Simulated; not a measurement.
Input (B3LYP-D3(BJ)/def2-TZVP):

Input:
```yaml
crystal:
  periodic: [false, false, false]
  atoms:
    - {symbol: Y, position_ang: [1.01640728, 0.13564828, -0.17817957]}
    - {symbol: F, position_ang: [-0.81143802, 1.08007044, -0.85717577]}
    - {symbol: F, position_ang: [-0.22216813, -1.19532226, 1.00014909]}
basis:
  gaussian:
    orbitals: def2-TZVP
hamiltonian:
  xc: b3lyp
  dispersion: d3bj
total_charge: 1
relax: {f_tol: 0.002, max_steps: 150}
```

End of the output:

```
reference -6476.68770824 eV, -238.0138832211 hartree; 14, 14 occupied and 88, 88 virtual orbitals, 679 factors
relax step   5: F+E_penalty+E_count = -6476.75310373 eV  Δ(F+E_penalty+E_count) = -4.194e-3 eV  max|allowed force component| = 4.775e-2 eV/Å  Δτ_max = 0.0370 Å  (30 SCF iters, accepted)
these checks for a lower state are left out or cut short: starts, cluster_reference, orbital_swaps, neighbouring_geometries, increment
integrals: 0.03 GiB planned
679 factors; their error is unknown
mean field: 0.26 GiB planned
mean field -6476.68752163 eV, -238.0138763635 hartree, gradient 1.8e-5 eV, S^2 0.000000; 0 other end points of the search recorded, 0 dependent functions left out
the calculation of the forces begins
reference -6476.68777860 eV, -238.0138858068 hartree; 14, 14 occupied and 88, 88 virtual orbitals, 679 factors
relax step   6: F+E_penalty+E_count = -6476.75316521 eV  Δ(F+E_penalty+E_count) = -6.148e-5 eV  max|allowed force component| = 6.262e-3 eV/Å  Δτ_max = 0.0028 Å  (30 SCF iters, accepted)
these checks for a lower state are left out or cut short: starts, cluster_reference, orbital_swaps, neighbouring_geometries, increment
integrals: 0.03 GiB planned
679 factors; their error is unknown
mean field: 0.25 GiB planned
mean field evaluation 64: about -6476.6875 eV, gradient 1.7e-5 eV
mean field -6476.68752338 eV, -238.0138764277 hartree, gradient 1.7e-5 eV, S^2 0.000000; 0 other end points of the search recorded, 0 dependent functions left out
the calculation of the forces begins
reference -6476.68778036 eV, -238.0138858716 hartree; 14, 14 occupied and 88, 88 virtual orbitals, 679 factors
relax step   7: F+E_penalty+E_count = -6476.75316620 eV  Δ(F+E_penalty+E_count) = -9.853e-7 eV  max|allowed force component| = 2.953e-4 eV/Å  Δτ_max = 0.0001 Å  (20 SCF iters, accepted)
integrals: 0.03 GiB planned
679 factors; their error is unknown
mean field: 0.25 GiB planned
mean field -6476.68752338 eV, -238.0138764277 hartree, gradient 1.7e-5 eV, S^2 0.000000; 1 other end points of the search recorded, 0 dependent functions left out
the calculation of the forces begins
reference -6476.68778036 eV, -238.0138858716 hartree; 14, 14 occupied and 88, 88 virtual orbitals, 679 factors
Total energy: -6476.75342318 eV, -238.0162982007 hartree
Atom 0 at     0.696458     0.095315    -0.126079 Å, force     0.000295     0.000037    -0.000048 eV/Å
Atom 1 at    -0.669761     1.170888    -0.940896 Å, force    -0.000189     0.000141    -0.000107 eV/Å
Atom 2 at    -0.043896    -1.245807     1.031769 Å, force    -0.000106    -0.000179     0.000155 eV/Å
Dipole moment:     1.393027     0.175601    -0.226837 e Å
```

The spin state was set by rule; other spins were not relaxed.
